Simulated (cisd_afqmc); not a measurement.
Input (AFQMC/CISD/cc-pV(D+d)Z; cisd_afqmc is a phaseless AFQMC code with CISD trial states that reads the integrals written by the unnamed code): A basis named .json is the Basis Set Exchange file of that set.

Unnamed-code input:
```python
import cisd_afqmc

open("ham.yaml", "w").write("""\
crystal:
  periodic: [false, false, false]
  atoms:
    - {symbol: F, position_ang: [0.99087935, -0.43726250, -0.03027726]}
    - {symbol: Si, position_ang: [-0.50227557, 0.20948739, 0.09990183]}
    - {symbol: H, position_ang: [-0.44590262, 1.61669638, -0.40264638]}
    - {symbol: H, position_ang: [-1.44015358, -0.61415731, -0.72348386]}
basis:
  gaussian:
    orbitals: cc-pV_D+d_Z.json
magnetization: {spin_polarized: true, initial_magnetization: 1}
correlation: {method: ccsd, electrons: outside_noble_gas, hamiltonian_folder: ham}
""")
rep = cisd_afqmc.dft("ham.yaml")
e_ccsd = rep["correlation"]["coupled_cluster"]["energy"]["hartree"]
out = cisd_afqmc.run("ham", e_ccsd, trial="CISD", walkers=2000, populations=1, threads=12, dt=0.005, steps=40, early=24, settle=10, least=100,
    cut=5e-5, rank_cut=2e-4, target=0.0004, seconds=1000, seed=4, memory=62639, gpu=True)
```

Output:

```
orbitals 41, occupied [7, 6], factors 238 of 471, rank of the doubles 188 of 448
E(HF) = -389.547846
E(CCSD) on the cut factors = -389.840576, shift to the whole factors -0.000007
Energy of the trial state on the determinant = -389.840562
  tau behind 7.2 of longer steps, mean of the populations' last blocks
   2.0  -389.84632
   4.0  -389.84715
   6.0  -389.84711
   8.0  -389.84635
  10.0  -389.84598
  12.0  -389.84667
  14.0  -389.84693
  16.0  -389.84644
  18.0  -389.84636
  20.0  -389.84678
  22.0  -389.84694
blocks 100 (0 outliers left out), error by blocks joined: 1: 0.00008, 2: 0.00009, 4: 0.00010, 8: 0.00012
E(AFQMC/CISD) = -389.84667 +/- 0.00012
```

The error still grows at the longest joins of blocks, or few joins were possible, so the printed bar may be too narrow.
